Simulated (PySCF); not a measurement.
Species: C4H7Al.
SMILES with atom numbers: `[CH2:1]=[C:2]1[CH2:3][C@@H:4]1[AlH2:5]` (hydrogens: H6, H7 on C1; H8, H9 on C3; H10 on C4; H11, H12 on Al5)

A GFN2-xTB structure with every atom displaced at random (by about 0.01 Å) was refined with PBE0-D3(BJ)/def2-SVP geometry optimisation, gas phase in PySCF. Values at the start:

```tsv
coordinate	start
C1=C2	1.278 Å
C1–H6	1.099 Å
C1–H7	1.089 Å
C2–C3	1.447 Å
C2–C4	1.495 Å
C3–C4	1.576 Å
C3–H8	1.051 Å
C3–H9	1.123 Å
C4–Al5	1.943 Å
C4–H10	1.094 Å
Al5–H11	1.533 Å
C1–C2–C3	147.4°
C1–C2–C4	147.8°
C2–C3–C4	59.1°
C2–C4–C3	56.2°
C2–C4–Al5	116.5°
C3–C2–C4	64.7°
C3–C4–Al5	108.8°
C1–C2–C3–C4	178°
C1–C2–C4–C3	-178°
C2–C3–C4–Al5	110°
```

Question: How do these coordinates change at the PBE0-D3(BJ)/def2-SVP level?

Answer: 
| coordinate | PBE0-D3(BJ)/def2-SVP (Å or °) | change |
| --- | --- | --- |
| Al5–H11 | 1.591 | +0.058 |
| C1=C2 | 1.327 | +0.049 |
| C3–H8 | 1.096 | +0.045 |
| C3–C4 | 1.543 | -0.033 |
| C3–H9 | 1.097 | -0.026 |
| C2–C4 | 1.475 | -0.020 |
| C2–C3 | 1.454 | +0.007 |
| C1–H7 | 1.094 | +0.005 |
| C1–H6 | 1.094 | -0.005 |
| C4–H10 | 1.098 | +0.004 |
| C4–Al5 | 1.943 | 0.000 |
| C3–C4–Al5 | 118.8 | +10.0 |
| C2–C4–Al5 | 109.4 | -7.1 |
| C2–C4–C3 | 57.6 | +1.4 |
| C1–C2–C3 | 148.6 | +1.2 |
| C3–C2–C4 | 63.6 | -1.1 |
| C2–C3–C4 | 58.9 | -0.2 |
| C1–C2–C4 | 147.8 | 0.0 |
| C2–C3–C4–Al5 | 96 | -14 |
| C1–C2–C3–C4 | -179 | +3 |
| C1–C2–C4–C3 | 179 | -3 |

The energy falls by 7.0 kcal/mol over 11 energy and gradient evaluations, the largest force component goes from 0.0625 to 2.8e-04 Eh/bohr, and the atoms move by 0.282 Å rms after alignment. The bond that changes most is Al5–H11 (ends: aluminium bonded to C and 2 H; Al–H hydrogen), which lengthens by 0.058 Å. Bonds longer at the end by more than 0.005 Å: 5 of 12; shorter: 3. Among the dihedrals that turn most is H10–C4–Al5–H12, from -140° to -163°. Rotational constants go from 8211, 2530, 2205 to 6981, 2797, 2273 MHz.

The run used 109 basis functions and 71 SCF cycles in all. Time: 46 s wall; peak memory 0.46 GiB. Hardware: an Arm Neoverse V1 with one thread, shared host.

No frequency check. The numbers are those of one conformer.
